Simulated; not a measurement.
`c1c[se]c(-c2ccc(-c3ccc(-c4ccc(-c5ccc(-c6ccc(-c7ccc(-c8ccc[se]8)[se]7)[se]6)[se]5)[se]4)[se]3)[se]2)c1` with charge -1. Charge -1, multiplicity 2. Geometry r2SCAN-D4/def2-SVP, that of the neutral singlet.

Cartesian coordinates in Å:
```
C 6.1099 -11.9494 -6.2894
C 6.6842 -12.5262 -5.1830
Se 6.3583 -11.5275 -3.6496
C 5.4066 -10.3045 -4.7258
C 4.7857 -9.1215 -4.1899
C 4.0595 -8.1580 -4.8787
C 3.5573 -7.0917 -4.1046
C 3.8466 -7.1317 -2.7457
C 3.4813 -6.2090 -1.7171
C 3.7708 -6.2569 -0.3573
C 3.2737 -5.1956 0.4224
C 2.5492 -4.2237 -0.2621
C 1.9362 -3.0487 0.2809
C 1.9473 -2.6213 1.6063
C 1.2604 -1.4224 1.8730
C 0.6543 -0.8053 0.7829
C -0.1019 0.4054 0.7415
C -0.7043 1.0212 -0.3506
C -1.3917 2.2204 -0.0839
C -1.3859 2.6476 1.2397
C -1.9897 3.8118 1.8072
C -1.9874 4.2409 3.1297
C -2.6757 5.4418 3.3923
C -3.2742 6.0553 2.2980
C -4.0312 7.2676 2.2504
C -4.6283 7.8797 1.1561
C -5.3166 9.0822 1.4190
C -5.3151 9.5107 2.7385
C -5.9210 10.6807 3.3080
C -5.9177 11.1093 4.6259
C -6.6133 12.3213 4.8814
C -7.1943 12.8996 3.7805
Se -6.8859 11.9055 2.2399
Se -4.3470 8.2916 3.8077
Se -2.9594 5.0339 0.7384
Se -0.4148 1.4235 2.3045
Se 0.9563 -1.8314 -0.7760
Se 2.4630 -4.6625 -2.0954
Se 4.8750 -8.6703 -2.3616
C 5.4134 -10.7360 -6.0448
H 6.1883 -12.3939 -7.2850
H 7.2625 -13.4489 -5.1331
H 3.8903 -8.2268 -5.9558
H 2.9713 -6.2772 -4.5408
H 4.3530 -7.0766 0.0739
H 3.4414 -5.1352 1.5000
H 2.4603 -3.1862 2.3879
H 1.2031 -0.9922 2.8772
H -0.6432 0.5917 -1.3550
H -1.9026 2.7893 -0.8662
H -1.4792 3.6735 3.9149
H -2.7393 5.8727 4.3958
H -4.5645 7.4488 0.1529
H -5.8238 9.6494 0.6332
H -5.4095 10.5440 5.4125
H -6.6834 12.7631 5.8785
H -7.7726 13.8227 3.7382
H 4.9141 -10.1748 -6.8380
```

Single mean-field runs in def2-SVP are fitted with def2-universal-jkfit.

Question: Estimate the α-spin orbital energies around the gap (eV) with PBE-D4/def2-SVP, PBE0-D4/def2-SVP.

Answer: 
| orbital | PBE-D4/def2-SVP | PBE0-D4/def2-SVP |
| --- | --- | --- |
| HOMO−5 | -3.63 | -4.67 |
| HOMO−4 | -3.39 | -4.45 |
| HOMO−3 | -2.98 | -3.96 |
| HOMO−2 | -2.50 | -3.35 |
| HOMO−1 | -2.02 | -2.71 |
| HOMO | -0.84 | -1.14 |
| LUMO | -0.52 | -0.24 |
| LUMO+1 | -0.06 | 0.39 |
| LUMO+2 | 0.40 | 0.98 |
| LUMO+3 | 0.46 | 1.27 |
| LUMO+4 | 0.67 | 1.58 |
| LUMO+5 | 0.90 | 1.60 |
| β HOMO | -1.94 | -2.56 |
| β LUMO | -0.73 | -0.24 |

Wall-clock times with 58 atoms in the input: PBE-D4/def2-SVP single point, 7 s; PBE0-D4/def2-SVP single point, 15 s. They ran on one NVIDIA H100 GPU, with 4 threads of AMD EPYC 7R13. Launch command: `dft run in.yaml --threads 4 --pin off --events-out ev --progress --plain --max-ram 46080MiB --backend cuda --devices 0, --max-vram 37GiB`. This isn't a like-for-like benchmark. The hosts and some GPUs were shared, so the times are rough. The program was a development build.
